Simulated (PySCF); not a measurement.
Ionisation energy of U⁷⁶⁺ by level of theory

U⁷⁶⁺ [Ne] 3s2 3p4 (3P) → U⁷⁷⁺ [Ne] 3s2 3p3 (4S), as a difference of total energies. All numbers are calculated (PySCF 2.14, the non-relativistic Hamiltonian (point nucleus), in an even-tempered Gaussian basis (16 s from 25 bohr⁻², ratio 2.5; 10 p from 33 bohr⁻², ratio 2.5; 4 d from 130 bohr⁻², ratio 2.7; 4 f from 200 bohr⁻², ratio 2.7)). Correlated levels: outer shells: 1s2 frozen; virtual orbitals above 40 to 60 times the deepest correlated orbital energy dropped. The calculations carry no spin-orbit coupling.

```csv
method,ionisation energy (eV)
UHF,9757.2
PBE,9762.6
PBE0,9761.8
r2SCAN,9760.5
M06,9761.3
M06-2X,9762.7
SCS-MP2 (outer shells),9758.1
```

Estimate what MP2 (outer shells) gives.

9758.2 eV, closest to SCS-MP2 (outer shells) among the rows shown.

Estimate what LDA gives.

9760.7 eV, closest to r2SCAN among the rows shown.

Spin-orbit coupling is strong in these open shells (close to jj coupling). The scalar numbers leave it out and a first-order estimate fails, so it can dominate the gap to the real levels.

The ground level that NIST lists for one species does not belong to the high-spin term computed here, so part of any gap is the choice of state.

All relativistic terms are absent from these numbers, so their closeness to the reference says little about the methods.

For comparison: 10040 ± 110 eV (theoretical estimate listed by NIST; NIST Atomic Spectra Database, ionization energies).
